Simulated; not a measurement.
The numbers below are computed, except where a source is named.
All-electron atom: U+ in [Rn] 5f3 7s2 (the NIST ground configuration).

Level of theory: scalar-relativistic Kohn-Sham, LDA (Slater exchange, Perdew-Wang correlation), spin-unpolarised, spherical densities, finite nucleus; Fermi nuclear charge, rms radius 5.8571 fm (a radial shooting solver on a logarithmic mesh with Libxc functionals).

Energy parts (hartree):
| part | energy |
|---|---|
| total | -27947.3033 |
| kinetic | 32809.9632 |
| electron-nucleus | -70684.4919 |
| Hartree | 10384.8417 |
| exchange-correlation | -457.6162 |

Orbitals (lengths in bohr, moments of r in powers of bohr; <r^-3> diverges for s and p1/2):
orbital  occ.  eigenvalue (hartree)  <r^-3>      <r^2>
1s          2             -4257.100       -  0.0002623
2s          2             -796.3605       -   0.003918
2p          6             -662.4807   47450   0.003498
3s          2             -201.2774       -    0.02509
3p          6             -164.0901   11510    0.02687
3d         10             -131.6424    1280    0.02237
4s          2             -51.45911       -     0.1159
4p          6             -39.30071    3026     0.1353
4d         10             -27.01652   306.7     0.1476
4f         14             -13.98599   68.47     0.1473
5s          2             -11.66066       -     0.4972
5p          6              -7.88787   719.3     0.6332
5d         10              -3.91311   59.11     0.8866
6s          2              -2.03868       -      2.406
6p          6              -1.12977   117.0      3.671
5f          3              -0.39977   5.540      2.638
7s          2              -0.37261       -      15.00
6d          0              -0.32814   4.633      9.541
7p          0              -0.21579   14.05      25.82

The highest occupied level is 7s at -10.139 eV. Summed over all electrons, <r^2> = 83.45 bohr^2, which gives a Langevin (diamagnetic) susceptibility term of -66.1 x 10^-6 cm^3/mol.

Cost: the calculation behind this took 0.2 s (wall time) on one thread (processor not recorded).
